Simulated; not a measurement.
Results of a calculation; reference values are marked as such.
Au, configuration [Xe] 4f14 5d9.5 6s1 6d0.5 (fractional occupations, a model configuration).

Code: a radial shooting solver on a logarithmic mesh with Libxc functionals. Model: Dirac Kohn-Sham, revPBE, spin-unpolarised, spherical densities, point nucleus; open shells are shared between the two j in proportion to 2j + 1.

Energy parts (Ry):
part                       energy
total                 -38096.6513
kinetic                43786.3193
electron-nucleus      -95953.3756
Hartree                14801.8571
exchange-correlation    -731.4521

Orbitals (lengths in bohr, moments of r in powers of bohr; r(max) is where P^2 peaks; r(90%) holds 90 % of the orbital's charge):
orbital,occ.,eigenvalue (Ry),<1/r>,r(90%),<r>,r(max)
1s1/2,2,-5928.616,95.84,0.0308,0.01686,0.01041
2s1/2,2,-1045.449,23.55,0.110,0.07044,0.06036
2p1/2,2,-1002.315,23.49,0.0967,0.05798,0.04446
2p3/2,4,-867.3849,19.14,0.108,0.06653,0.05184
3s1/2,2,-246.9810,8.641,0.270,0.1832,0.1699
3p1/2,2,-227.6356,8.550,0.261,0.1736,0.1586
3p3/2,4,-197.8589,7.416,0.283,0.1893,0.1735
3d3/2,4,-165.8386,7.314,0.256,0.1648,0.1352
3d5/2,6,-159.4404,7.055,0.263,0.1696,0.1393
4s1/2,2,-53.86973,3.655,0.584,0.4068,0.3831
4p1/2,2,-45.62522,3.543,0.595,0.4094,0.3814
4p3/2,4,-38.48621,3.151,0.643,0.4434,0.4122
4d3/2,4,-25.02335,2.947,0.675,0.4519,0.4052
4d5/2,6,-23.69404,2.857,0.691,0.4631,0.4147
4f5/2,6,-6.43318,2.481,0.796,0.4952,0.3734
4f7/2,8,-6.15308,2.445,0.807,0.5022,0.3780
5s1/2,2,-8.27482,1.478,1.33,0.9277,0.8491
5p1/2,2,-5.60565,1.349,1.45,1.003,0.8975
5p3/2,4,-4.39355,1.204,1.60,1.102,0.9775
5d3/2,3.8,-0.87803,0.8671,2.39,1.530,1.188
5d5/2,5.7,-0.76119,0.8282,2.52,1.601,1.228
6s1/2,1,-0.64409,0.4718,4.04,2.706,2.252
6d3/2,0.2,-0.03382,0.07627,21.6,15.03,14.53
6d5/2,0.3,-0.03367,0.07583,21.7,15.10,14.57

The highest occupied level is 6d5/2 at -0.458 eV. Summed over all electrons, <r^2> = 181.6 bohr^2, which gives a Langevin (diamagnetic) susceptibility term of -144 x 10^-6 cm^3/mol. The density falls to 0.001 e/bohr^3 at r = 4.11 bohr.

Empty levels of this run are not shown, since the potential may be unsettled where no density lies.

Run time: the calculation behind this needed 0.44 s of wall time on one thread (processor not recorded).
